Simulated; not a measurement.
Reactions of C2H5AlS, SMILES `[CH3][Al]1[CH2][S]1`.

Isolated molecules relaxed with PBE0-D4/def2-TZVP; ΔE leaves out vibrations. CCSD(T)/CBS adds triple-zeta CCSD(T) − MP2 to the extrapolated MP2 energy (def2 sets, frozen cores). This one scheme is used for every species, atoms too. No spin–orbit coupling; open shells (•) take unrestricted orbitals. Spin–orbit coupling would lower the free atoms: a little for Al, C, S. Elements past krypton have def2 core potentials. Bonds to Sn are less sure, by a few kJ/mol each and by 10 to 20 or more in all where they break to atoms, as the def2 sets lack core-valence functions. Each species was taken in one conformer, which may not be the lowest. Close contacts that the SMILES don't draw, and that count in the energies: S···Al 2.61 Å in `[CH2]1[AlH][CH2]S1`.

**Question.** Order these by ΔE at CCSD(T)/CBS, lowest first. (Estimate.)
A. `[CH3][Al]1[CH2][S]1` → `[CH2]1[AlH][CH2]S1`
B. `[CH3][Al]1[CH2][S]1` + HCl → `[Cl][Al]1[CH2][S]1` + CH₄
C. `[CH3][Al]1[CH2][S]1` + H₂ → `[CH2]1[AlH][S]1` + CH₄
D. `[CH3][Al]1[CH2][S]1` + `[CH3][Sn][OH]` → `C[O][Sn][CH3]` + `[CH2]1[AlH][S]1`
E. `[CH3][Al]1[CH2][S]1` → Al• + 2 C• + 5 H• + S•
F. `[CH3][Al]1[CH2][S]1` → `[CH2]1[AlH][S]1` + `[CH2]` (triplet)
G. `[CH3][Al]1[CH2][S]1` + `C[O][SnH2][SH]` → `C[O][SnH2][S]C` + `[CH2]1[AlH][S]1`

**Answer.** B (-1.55 eV), C (-0.19 eV), G (+0.65 eV), A (+0.90 eV), D (+1.11 eV), F (+5.02 eV), E (+33.01 eV).

Largest T1 diagnostic: 0.018, for Al•.

Wall-clock times of runs on species here (2 to 13 atoms): PBE0-D4/def2-TZVP relaxation (12 runs), 0.15 to 57 s each on 2 threads, plus one NVIDIA H100 GPU for 3 of the runs; PBE0-D4/def2-TZVP vibrational analysis (10 runs), 0.15 s to 2.7 min each on 2 threads, plus one NVIDIA H100 GPU for one of the runs. They ran on various AMD EPYC and Arm Neoverse processors (where recorded). Some hosts and some GPUs were shared, and the program was a development build.
